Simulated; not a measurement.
Trend from Tl+ to U+: ionisation energy by Delta-SCF between NIST ground configurations, and size. Method: non-relativistic Kohn-Sham, PBE, spin-polarised, spherical densities, point nucleus; open shells are filled with parallel spins first (spin-orbit coupling, left out, can overturn this in heavy ions); computed with a radial shooting solver on a logarithmic mesh with Libxc functionals.

species,configuration,configuration of the ion,IE (eV),NIST (eV),kind,outermost,<r> outermost (bohr),r at 0.001 e/bohr^3 (bohr)
Tl+,[Hg],[Xe] 4f14 5d10 6s1,17.612,20.428,exp.,6s,2.69,4.18
Pb+,[Hg] 6p1,[Hg],13.581,15.032,exp.,6p,3.08,4.39
Bi+,[Hg] 6p2,[Hg] 6p1,15.690,16.703,exp.,6p,2.85,4.45
Po+,[Hg] 6p3,[Hg] 6p2,17.654,19,semi-emp.,6p,2.67,4.43
At+,[Hg] 6p4,[Hg] 6p3,17.519,17.88,semi-emp.,6p,2.55,4.40
Rn+,[Hg] 6p5,[Hg] 6p4,19.662,19.0,theory,6p,2.41,4.35
Fr+,[Rn],[Hg] 6p5,21.689,22,semi-emp.,6p,2.29,4.28
Ra+,[Rn] 7s1,[Rn],9.289,10.147,exp.,7s,4.71,4.90
Ac+,[Rn] 7s2,[Rn] 7s1,10.716,11.75,semi-emp.,7s,4.32,5.40
Th+,[Rn] 6d1 7s2,[Rn] 5f1 6d1,2.740,12.1,exp.,7s,4.15,5.31
Pa+,[Rn] 5f2 7s2,[Rn] 5f2 6d1,8.377,11.9,semi-emp.,7s,4.21,5.31
U+,[Rn] 5f3 7s2,[Rn] 5f4,2.347,11.6,exp.,7s,4.17,5.28

Reference values: NIST Atomic Spectra Database (exp. = measured, semi-emp. = semi-empirical, theory = theoretical value adopted there). Relativity is left out here, which matters for elements this heavy. Open shells are spherical and high-spin; term and fine-structure splittings are not resolved.

Timing: 24 timed runs behind this needed 0.25 to 0.3 s of wall time each (median 0.27 s), on one thread (processor not recorded).
